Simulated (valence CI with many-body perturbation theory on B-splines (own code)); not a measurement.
**Ladder of approximations for Bk⁶⁶⁺**

Computed by valence CI with perturbative core correlation (CI+MBPT): three valence electrons over a frozen Dirac-Fock core [Ar] 3d10, a basis of 11 s, 11 p, 9 d, 7 f, 5 g, 2 h, 1 i functions for each j, with the one-electron correlation potential Σ1, the two-electron term Σ2, the three-electron term Σ3, Breit, model QED; selected CI, second order for the rest (own B-spline code, finite nucleus).

No measured spectrum was set against this ion. As an estimate, large intervals hold to a few tenths of a per cent, small ones and those within an open d or f shell to about a per cent.

Each rung adds one term. CI alone is the Dirac-Coulomb CI over the frozen core; QED comes last and gives the full result, which names the levels. Energies are above (4s^2 4p1/2) J=1/2 on the same rung, in eV.

Levels are named by their leading jj configuration (3d3/2^4 stands for four electrons in 3d with j = 3/2), which in mixed levels can hold well under half, so a name can repeat and another be missing. Letters in brackets count levels of one name in rising energy.

| Level | CI alone |
| --- | --- |
| (4s 4p1/2^2) J=1/2 | 163.94 |
| (4s^2 4p3/2) J=3/2 | 426.20 |
| (4s 4p1/2 4p3/2) J=3/2 [a] | 568.26 |
| (4s 4p1/2 4p3/2) J=5/2 | 581.91 |
| (4s 4p1/2 4p3/2) J=3/2 [b] | 599.31 |
| (4s 4p1/2 4p3/2) J=1/2 | 602.24 |
| (4s^2 4d3/2) J=3/2 | 677.05 |
| (4s^2 4d5/2) J=5/2 | 759.86 |
| (4p1/2^2 4p3/2) J=3/2 | 762.33 |
| (4s 4p1/2 4d3/2) J=3/2 [a] | 805.74 |
| (4s 4p1/2 4d3/2) J=5/2 | 818.70 |
| (4s 4p1/2 4d3/2) J=1/2 | 838.57 |
| (4s 4p1/2 4d3/2) J=3/2 [b] | 842.38 |
| (4s 4p1/2 4d5/2) J=5/2 [a] | 903.78 |
| (4s 4p1/2 4d5/2) J=7/2 | 914.30 |
| (4s 4p1/2 4d5/2) J=5/2 [b] | 922.92 |

Task: What do these energies become with core correlation, Breit and QED?

Result: (4s 4p1/2^2) J=1/2 163.32 (-0.621); (4s^2 4p3/2) J=3/2 422.63 (-3.562); (4s 4p1/2 4p3/2) J=3/2 [a] 564.67 (-3.598); (4s 4p1/2 4p3/2) J=5/2 577.73 (-4.184); (4s 4p1/2 4p3/2) J=3/2 [b] 594.64 (-4.675); (4s 4p1/2 4p3/2) J=1/2 597.27 (-4.970); (4s^2 4d3/2) J=3/2 670.53 (-6.519); (4s^2 4d5/2) J=5/2 752.54 (-7.314); (4p1/2^2 4p3/2) J=3/2 756.89 (-5.434); (4s 4p1/2 4d3/2) J=3/2 [a] 800.02 (-5.715); (4s 4p1/2 4d3/2) J=5/2 812.48 (-6.223); (4s 4p1/2 4d3/2) J=1/2 831.59 (-6.980); (4s 4p1/2 4d3/2) J=3/2 [b] 835.29 (-7.088); (4s 4p1/2 4d5/2) J=5/2 [a] 896.45 (-7.327); (4s 4p1/2 4d5/2) J=7/2 906.46 (-7.845); (4s 4p1/2 4d5/2) J=5/2 [b] 915.10 (-7.814).

Task: How does the ionisation energy move along the ladder, and which term matters most?

Result: CI alone 5044.7, + Σ1 5047.1, + Σ2 5047.2, + Σ3 5047.2, + Breit 5038.1, + QED 5037.5 eV. The largest step is Breit, -9.1 eV. NIST lists 5040 ± 40 eV (theoretical).

Run time: the run behind this needed 2.1 min (wall time) on one thread of Arm Neoverse V1. The host was shared, so the time is rough.
